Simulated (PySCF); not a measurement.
B3LYP has the VWN-RPA correlation part, as in Gaussian. Excitations are Tamm–Dancoff values on a coarser integration grid. The basis has no diffuse functions, so Rydberg states are missing or too high.

Cartesian coordinates (Å):
SMILES: C[C@@H](N)O
```xyz
11

C      1.1436     0.3170    -0.0368
C     -0.3504     0.1258    -0.2401
N     -0.6701    -1.2628    -0.3735
O     -1.0928     0.6848     0.8646
H      1.6977    -0.0869    -0.8841
H      1.3905     1.3755     0.0651
H      1.4643    -0.1960     0.8727
H     -0.6685     0.6282    -1.1614
H     -1.6682    -1.3869    -0.4955
H     -0.3976    -1.7673     0.4636
H     -0.8681     1.6185     0.9536
```
Charge 0, multiplicity 1.

Q: Estimate the dipole moment, S1 excitation (TDA) and T1 excitation (TDA) that B3LYP-D3(BJ)/def2-TZVP run with PySCF returns for this input.

A: 
```
Quantity              Result
-------------------  -------
dipole moment         1.11 D
S1 excitation (TDA)  6.82 eV
T1 excitation (TDA)  6.55 eV
```
